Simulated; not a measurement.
A rate constant, worked out

An elementary step of C2H7FSi, singlet (C₂H₇FSi (C[SiH](C)F) → C₂H₆Si (C[Si]C) + HF; Si–F, Si–H broken or loosened, F–H formed or tightened). The start structure is the reactant molecule, and the electronic barrier above it is 4.088 eV by CCSD(T) at an estimated basis limit (MP2 extrapolated from triple and quadruple zeta, plus CCSD(T) − MP2 in triple zeta). Basis: def2-TZVPP and def2-QZVPP; cores frozen in the correlated methods. Extrapolation: Hartree–Fock as exp(−7.88 √X), correlation as X^−2.97. Harmonic wavenumbers at PBE0-D4/def2-TZVP, in cm⁻¹:

Start: 142, 159, 200, 247, 275, 618, 649, 699, 746, 786, 829, 861, 920, 936, 1278, 1282, 1440, 1442, 1448, 1456, 2209, 3049, 3050, 3130, 3132, 3140, 3140.

Saddle: 959i, 85, 123, 147, 177, 248, 442, 640, 655, 656, 730, 780, 797, 892, 1256, 1264, 1425, 1437, 1438, 1456, 1911, 3032, 3034, 3107, 3112, 3145, 3147.

Problem. Work out the transition-state-theory rate constant at 600 K from these numbers alone (harmonic vibrations; rotation, path degeneracy and anharmonicity left out), and the Wigner tunnelling factor. Use 1 cm⁻¹ = 1.2398 × 10⁻⁴ eV and k_B = 8.617 × 10⁻⁵ eV/K.

Solution. Zero-point energies, half the sums: start 37263/2 cm⁻¹ = 2.3100 eV; saddle, real modes only, 35136/2 cm⁻¹ = 2.1782 eV.
Barrier with zero-point energy: 4.088 + 2.1782 − 2.3100 = 3.9562 eV.
k_BT = 0.05170 eV, so the barrier is 76.52 k_BT.
Vibrational partition functions from the zero-point level, ln q = −Σ ln(1 − exp(−hν/k_BT)): start 6.681, saddle 8.153.
k = (k_BT/h) exp(ln q‡ − ln q) exp(−E0/k_BT), with log₁₀(k_BT/h in s⁻¹) = 13.10: log₁₀ k = 13.10 + (1.472 − 76.52)/2.3026 = -19.49, so k ≈ 3 × 10^(-20) s⁻¹.
Wigner factor: 1 + (hν‡/k_BT)²/24 = 1 + (2.30)²/24 = 1.22. A change of 1 kcal/mol (0.043 eV) in the barrier would change k by a factor of 2.3 at this temperature.

No T1 diagnostic of these runs exceeds 0.014. The restricted Hartree–Fock reference is unstable towards an unrestricted one at one or more of these structures.

Losses and insertions of silylenes and their heavier kin drive the gas-phase chemistry of silicon and germanium vapour deposition.

For scale, one of the runs: CCSD(T)/def2-TZVPP, 233 basis functions, launched by `dft run in.yaml --threads 4 --pin off --events-out ev --progress --plain --max-ram 9574MiB`. The run took 98 s on 4 CPU threads of an Arm Neoverse V1 (shared host), with 4.2 GiB of host memory at its peak.
